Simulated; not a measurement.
Results of a calculation; reference values are marked as such.
Question: Level of theory: scalar-relativistic Kohn-Sham, exchange-only LDA, spin-polarised, spherical densities, finite nucleus; open shells are filled with parallel spins first (spin-orbit coupling, left out, can overturn this in heavy ions); Fermi nuclear charge, rms radius of each element as measured or else 0.836 A^(1/3) + 0.57 fm (a radial shooting solver on a logarithmic mesh with Libxc functionals). Response by self-consistent Sternheimer equations with the Hartree and adiabatic exchange-only LDA kernel, the relativistic mass of each level held fixed and spin-orbit coupling left out. For heavy and open-shell atoms this level of theory can miss by tens of per cent. Estimate the static dipole polarisabilities of Ir2+ ([Xe] 4f14 5d7) and Pd3+ ([Kr] 4d7) and the C6 coefficients of the three pairs.

Answer: alpha = 11.08 and 4.636 bohr^3; C6 = 72.83 (Ir2+-Ir2+), 38.78 (Ir2+-Pd3+), 21.37 (Pd3+-Pd3+) hartree bohr^6.

Run times: of two timed runs behind this, the shorter needed 1.2 s of wall time and the longer 2 s, on one thread (processor not recorded).
